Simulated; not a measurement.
Reaction (formal exchange of groups at a Ge–C bond): `[CH3][GeH2][C]#CF` + SiH₄ → `FC#[C][GeH2][SiH3]` + CH₄

Computed with an electronic-structure code on PBE0-D4/def2-TZVP structures; ΔE is electronic, products minus reactants. CBS: MP2 limit from def2 TZ/QZ plus the TZ coupled-cluster correction, frozen cores. This one scheme is used for every species. Functionals use def2-TZVPP. B3LYP here is the variant with VWN-RPA as its local correlation; programs differ in this. HSE06 is defined as in plane-wave codes. For Ge outer-core shells are correlated without core-valence functions, which leaves a few kJ/mol of doubt a bond. Scalar relativity is left out up to krypton.

`[CH3][GeH2][C]#CF`:

```xyz
10

C    -0.152   -1.504   -0.663
Ge    0.422    0.356   -0.695
C    -0.069    1.188    0.941
C    -0.387    1.700    1.982
F    -0.721    2.243    3.081
H     0.121   -1.999   -1.596
H    -1.233   -1.557   -0.538
H     0.325   -2.026    0.167
H     1.949    0.467   -0.839
H    -0.255    1.130   -1.838
```

SiH₄:

Z-matrix (Å, degrees):
```
Si
H 1 1.485
H 1 1.485 2 109.5
H 1 1.485 2 109.5 3 -120.0
H 1 1.485 2 109.5 3 120.0
```

`FC#[C][GeH2][SiH3]`:

```xyz
10

F     2.881    2.537    0.964
C     2.169    1.611    0.465
C     1.503    0.731   -0.013
Ge    0.391   -0.633   -0.719
Si   -1.741   -0.483    0.331
H     1.068   -1.986   -0.446
H     0.294   -0.425   -2.239
H    -2.643   -1.537   -0.203
H    -1.587   -0.667    1.797
H    -2.335    0.852    0.062
```

CH₄:

```xyz
5

C     0.000    0.000    0.000
H    -0.773   -0.295   -0.709
H    -0.286   -0.317    1.002
H     0.116    1.083   -0.019
H     0.943   -0.471   -0.275
```

```json
{"level": "LDA (SPW92)", "ΔE (kcal/mol)": "-9.2", "difference from CCSD(T)/CBS": "-2.0"}
{"level": "PBE-D4", "ΔE (kcal/mol)": "-9.8", "difference from CCSD(T)/CBS": "-2.6"}
{"level": "revPBE-D4", "ΔE (kcal/mol)": "-9.3", "difference from CCSD(T)/CBS": "-2.1"}
{"level": "BLYP-D4", "ΔE (kcal/mol)": "-8.6", "difference from CCSD(T)/CBS": "-1.4"}
{"level": "r2SCAN-D4", "ΔE (kcal/mol)": "-8.6", "difference from CCSD(T)/CBS": "-1.4"}
{"level": "B97M-V", "ΔE (kcal/mol)": "-8.4", "difference from CCSD(T)/CBS": "-1.2"}
{"level": "PBE0-D4", "ΔE (kcal/mol)": "-9.1", "difference from CCSD(T)/CBS": "-1.9"}
{"level": "B3LYP-D4", "ΔE (kcal/mol)": "-8.2", "difference from CCSD(T)/CBS": "-1.0"}
{"level": "r2SCAN0-D4", "ΔE (kcal/mol)": "-8.3", "difference from CCSD(T)/CBS": "-1.1"}
{"level": "HSE06-D4", "ΔE (kcal/mol)": "-9.2", "difference from CCSD(T)/CBS": "-2.0"}
{"level": "BHLYP-D4", "ΔE (kcal/mol)": "-7.6", "difference from CCSD(T)/CBS": "-0.4"}
{"level": "CAM-B3LYP-D4", "ΔE (kcal/mol)": "-7.1", "difference from CCSD(T)/CBS": "0.1"}
{"level": "ωB97X-V", "ΔE (kcal/mol)": "-7.1", "difference from CCSD(T)/CBS": "0.1"}
{"level": "ωB97M-V", "ΔE (kcal/mol)": "-6.9", "difference from CCSD(T)/CBS": "0.3"}
{"level": "B2PLYP", "ΔE (kcal/mol)": "-6.9", "difference from CCSD(T)/CBS": "0.3"}
{"level": "PBE", "ΔE (kcal/mol)": "-9.5", "difference from CCSD(T)/CBS": "-2.3"}
{"level": "revPBE", "ΔE (kcal/mol)": "-9.5", "difference from CCSD(T)/CBS": "-2.3"}
{"level": "BLYP", "ΔE (kcal/mol)": "-8.2", "difference from CCSD(T)/CBS": "-1.0"}
{"level": "r2SCAN", "ΔE (kcal/mol)": "-8.5", "difference from CCSD(T)/CBS": "-1.3"}
{"level": "PBE0", "ΔE (kcal/mol)": "-8.9", "difference from CCSD(T)/CBS": "-1.7"}
{"level": "B3LYP", "ΔE (kcal/mol)": "-7.7", "difference from CCSD(T)/CBS": "-0.5"}
{"level": "r2SCANh", "ΔE (kcal/mol)": "-8.4", "difference from CCSD(T)/CBS": "-1.2"}
{"level": "r2SCAN0", "ΔE (kcal/mol)": "-8.2", "difference from CCSD(T)/CBS": "-1.0"}
{"level": "HSE06", "ΔE (kcal/mol)": "-8.9", "difference from CCSD(T)/CBS": "-1.7"}
{"level": "BHLYP", "ΔE (kcal/mol)": "-6.8", "difference from CCSD(T)/CBS": "0.4"}
{"level": "CAM-B3LYP", "ΔE (kcal/mol)": "-6.8", "difference from CCSD(T)/CBS": "0.4"}
{"level": "RPA@PBE/def2-TZVPP", "ΔE (kcal/mol)": "-5.4", "difference from CCSD(T)/CBS": "1.8"}
{"level": "MP2/def2-SVP", "ΔE (kcal/mol)": "-6.0", "difference from CCSD(T)/CBS": "1.2"}
{"level": "CCSD/def2-SVP", "ΔE (kcal/mol)": "-6.4", "difference from CCSD(T)/CBS": "0.8"}
{"level": "CCSD(T)/def2-SVP", "ΔE (kcal/mol)": "-6.6", "difference from CCSD(T)/CBS": "0.6"}
{"level": "HF/def2-TZVPP", "ΔE (kcal/mol)": "-5.1", "difference from CCSD(T)/CBS": "2.1"}
{"level": "MP2/def2-TZVPP", "ΔE (kcal/mol)": "-5.7", "difference from CCSD(T)/CBS": "1.5"}
{"level": "SCS-MP2/def2-TZVPP", "ΔE (kcal/mol)": "-5.2", "difference from CCSD(T)/CBS": "2.0"}
{"level": "CCSD/def2-TZVPP", "ΔE (kcal/mol)": "-6.1", "difference from CCSD(T)/CBS": "1.1"}
{"level": "CCSD(T)/def2-TZVPP", "ΔE (kcal/mol)": "-6.3", "difference from CCSD(T)/CBS": "0.9"}
{"level": "MP2/def2-QZVPP", "ΔE (kcal/mol)": "-6.2", "difference from CCSD(T)/CBS": "1.0"}
{"level": "SCS-MP2/def2-QZVPP", "ΔE (kcal/mol)": "-5.6", "difference from CCSD(T)/CBS": "1.6"}
{"level": "HF/CBS(def2)", "ΔE (kcal/mol)": "-5.1", "difference from CCSD(T)/CBS": "2.1"}
{"level": "MP2/CBS(def2)", "ΔE (kcal/mol)": "-6.6", "difference from CCSD(T)/CBS": "0.6"}
{"level": "CCSD/CBS(def2)", "ΔE (kcal/mol)": "-7.0", "difference from CCSD(T)/CBS": "0.2"}
{"level": "CCSD(T)/CBS", "ΔE (kcal/mol)": "-7.2", "difference from CCSD(T)/CBS": "0"}
```

Largest T1 diagnostic among the species: 0.013.

Leaving LDA and LC-ωPBE aside and taking each functional with its dispersion term where it has one, the values spread over 2.9 kcal/mol, from PBE-D4 to ωB97M-V. From BLYP to BHLYP (50 % exact exchange), in def2-TZVPP and without D4, ΔE moves by +1.4 kcal/mol.

CCSD(T)/CBS has its own doubt, a few kJ/mol and more with outer-core shells, so smaller differences from it don't rank the levels.

Wall times of runs on species here (5 to 10 atoms): BLYP-D4/def2-TZVPP single point (4 runs), 0.25 to 7 s each; BHLYP-D4/def2-TZVPP single point (4 runs), 0.25 to 9.1 s each; r2SCAN-D4/def2-TZVPP single point (4 runs), 0.6 to 6 s each; wB97X-V/def2-TZVPP single point (4 runs), 0.75 to 9 s each; PBE0-D4/def2-TZVP relaxation (4 runs), 0.85 to 27 s each; PBE0-D4/def2-TZVP vibrational analysis (4 runs), 1.7 s to 9.3 min each. They ran on 2 to 4 threads of Arm Neoverse V1 or Intel Xeon 6975P-C (where recorded). Some hosts were shared, and the program was a development build.
